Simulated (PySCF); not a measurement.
C$_{2}$H$_{8}$SSi, singlet, at a GFN2-xTB geometry, with bond 10-3 at 1.8 times its length. Base run: CASSCF(4,6)/STO-3G in PySCF.

Here is a job for PySCF.
```python
from pyscf import gto, scf, mcscf
import numpy

mol = gto.Mole()
mol.atom = '''
    Si   -0.02269451   -0.56507603    0.19618640
    C    -1.45490759   -0.93838232   -0.99442617
    C     1.64775672   -0.93596314   -0.62854726
    S    -0.09033423    1.52966231    0.75592294
    H    -0.17410661   -1.23332875    1.48458415
    H    -1.35263065   -0.39309805   -1.92981440
    H    -2.41117022   -0.66338504   -0.55855678
    H    -1.49201703   -1.99651475   -1.23394902
    H     2.47597526   -0.65957447    0.01775547
    H     1.85884960    0.04556961   -2.30906279
    H     1.74119184   -1.99399378   -0.85267576
    H     0.05370289    2.01310228   -0.46871275
'''
mol.basis = 'sto-3g'
mol.verbose = 4
mol.build()

mf = scf.RHF(mol)
mf.kernel()
mc = mcscf.CASSCF(mf, 6, 4)
mc.fix_spin_(ss=0.0)
mc.kernel()
occ = numpy.linalg.eigvalsh(mc.fcisolver.make_rdm1(mc.ci, mc.ncas, mc.nelecas))[::-1]
ss = mc.fcisolver.spin_square(mc.ci, mc.ncas, mc.nelecas)[0]
print('natural occupations', occ.round(4), ' <S^2>', round(ss, 4))
```

The base run was repeated with changes; each row names its change, and settings that it needs were set with it.

| change | ΔE vs base (mEh) | natural occupations | <S^2> of the state |
|---|---|---|---|
| base | 0.000 | 1.98 1.73 0.27 0.02 0.00 0.00 | 0.00 |
| start = MP2 natural orbitals | 0.000 | 1.98 1.73 0.27 0.02 0.00 0.00 | 0.00 |
| active space = 6 electrons, 4 orbitals | 17.819 | 2.00 2.00 1.72 0.28 | 0.00 |
| orbitals = fixed (CASCI); correction = SC-NEVPT2 | [?] | 2.00 1.77 0.23 0.00 0.00 0.00 | 0.00 |
| orbitals = fixed (CASCI) | [?] | 2.00 1.77 0.23 0.00 0.00 0.00 | 0.00 |
| active space = 2 electrons, 4 orbitals | 18.082 | 1.72 0.28 0.00 0.00 | 0.00 |
| active space = 4 electrons, 4 orbitals | 1.683 | 1.98 1.73 0.27 0.02 | 0.00 |
| active space = 4 electrons, 3 orbitals | 17.876 | 2.00 1.72 0.28 | 0.00 |
| state_average = 2 states | 23.901 | - | - |
| conv_tol = 1e-5 | 0.000 | 1.98 1.73 0.27 0.02 0.00 0.00 | 0.00 |
| solver = newton | [?] | [?] | 0.00 |

**Question.** Some entries are withheld; supply them.

**Answer.** 
- orbitals = fixed (CASCI); correction = SC-NEVPT2, ΔE vs base (mEh): -135.8
- orbitals = fixed (CASCI), ΔE vs base (mEh): 33.763
- solver = newton, ΔE vs base (mEh): 4.994
- solver = newton, natural occupations: 1.97 1.72 0.28 0.03 0.00 0.00

Active orbitals are taken around the Fermi level unless the row says otherwise; CASSCF can end in different local minima, and two programs can end on different orbitals. State-averaged rows give the lowest state.
